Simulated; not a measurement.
Reactions of `C[SiH](O)S[SiH3]`.

Computed with an electronic-structure code on PBE0-D4/def2-TZVP structures; ΔE is electronic, products minus reactants. CBS: MP2 limit from def2 TZ/QZ plus the TZ coupled-cluster correction, frozen cores. This one scheme is used for every species. Open shells (•) are unrestricted, without spin–orbit coupling. One conformer a species, not always the lowest.

Order these by ΔE at CCSD(T)/CBS, lowest first. (Best estimate.)
A. `C[SiH](O)S[SiH3]` + `C#C[SiH2]O` → `O[SiH2]C#C[SiH3]` + `C[SiH](O)S`
B. `C[SiH](O)S[SiH3]` → `C[Si]O` + `[SiH3]S`
C. `C[SiH](O)S[SiH3]` → `[SiH3][S]`• + `C[SiH]O`•
D. `C[SiH](O)S[SiH3]` + H₂O → `O[SiH](O)S[SiH3]` + CH₄
E. `C[SiH](O)S[SiH3]` + CH₃OH → `CO[SiH](C)O` + `[SiH3]S`

D (-25.2 kcal/mol), E (-8.3 kcal/mol), A (+6.1 kcal/mol), B (+63.3 kcal/mol), C (+98.9 kcal/mol).

Largest T1 diagnostic: 0.014, for `[SiH3][S]`•.

Wall times of runs on species here: PBE0-D4/def2-TZVP vibrational analysis (12 runs), 0.8 s to 2.9 min each. They ran on 2 to 4 threads of various AMD EPYC, Arm Neoverse and Intel Xeon processors (where recorded). Some shared hosts; development build.
